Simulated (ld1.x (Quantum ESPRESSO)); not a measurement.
mercury (Hg) TM: all-electron and pseudo phase curves

mercury, norm-conserving Troullier–Martins (Kleinman–Bylander form), made with ld1.x (Quantum ESPRESSO) 7.5 (LDA (PZ), scalar-relativistic). Core [Kr] 4d10 4f14 5s2, reference 5p6 5d10 6s1.75 6p0 (charge +0.25). Waves: 6s (bound): rc 2.40 bohr; 5p (bound): rc 1.15 bohr; 5d (bound): rc 1.85 bohr. Local part: all-electron potential smoothed inside 1.15 bohr (lloc = -1). Core correction: none.

The phase is arctan(r·u′/u) with u = r·R(r), unwrapped; energies in Ry, scanned from -7 to 5 Ry. A pole is an energy at which the radial function vanishes at the test radius. The pseudo phase is shifted by a multiple of π to meet the all-electron one at the reference energy, and phase errors are pseudo minus all-electron; the curves can meet again beyond the range given. Levels narrower than the energy grid can be missing from the lists of poles.

Problem. For each channel, where are the poles, and over which energies does the pseudopotential scatter like the atom?

Solution.

| channel | radius (bohr) | reference energy (Ry) | poles, all-electron | poles, pseudo | unbroken range about the reference energy with phases within 0.05 rad | phase error 1 Ry above the reference energy (rad) |
| --- | --- | --- | --- | --- | --- | --- |
| s | 2.62 | -0.66 | 1.07 | 0.54, 1.66 | below 0.4 | -0.041 |
| p | 2.62 | -5.07 | -5.04, 2.79 | -5.04, 2.64 | below 0.0 | -0.000 |
| d | 2.62 | -0.90 | -0.63 | -0.63 | the whole range | -0.001 |

Note: ghost state, extra bound levels that the all-electron valence spectrum of the same l lacks: s at -310.1 eV. A true bound ghost makes a file unfit for plane-wave use.

Phases in the s channel:

```tsv
E (Ry)	all-electron	pseudo
-7.00	1.413	1.412
-6.74	1.409	1.408
-6.48	1.405	1.404
-6.22	1.401	1.400
-5.96	1.396	1.395
-5.70	1.391	1.390
-5.44	1.385	1.384
-5.18	1.379	1.378
-4.92	1.372	1.371
-4.66	1.365	1.363
-4.40	1.356	1.355
-4.14	1.346	1.345
-3.88	1.335	1.333
-3.62	1.322	1.320
-3.36	1.307	1.304
-3.10	1.288	1.286
-2.84	1.265	1.262
-2.58	1.237	1.233
-2.32	1.199	1.195
-2.06	1.147	1.142
-1.80	1.070	1.064
-1.54	0.948	0.940
-1.28	0.728	0.719
-1.02	0.294	0.287
-0.76	-0.389	-0.390
-0.50	-0.917	-0.919
-0.24	-1.189	-1.197
0.02	-1.336	-1.353
0.28	-1.426	-1.461
0.54	-1.487	-1.574
0.80	-1.533	-2.638
1.06	-1.569	-4.568
1.32	-1.599	-4.657
1.58	-1.626	-4.702
1.84	-1.651	-4.733
2.10	-1.676	-4.759
2.36	-1.700	-4.782
2.62	-1.726	-4.804
2.88	-1.755	-4.826
3.14	-1.788	-4.849
3.40	-1.828	-4.873
3.66	-1.879	-4.901
3.92	-1.948	-4.933
4.18	-2.046	-4.972
4.44	-2.200	-5.023
4.70	-2.462	-5.091
4.96	-2.909	-5.190
```

Cost: the calculation behind this took 3 s on one thread (processor not recorded).
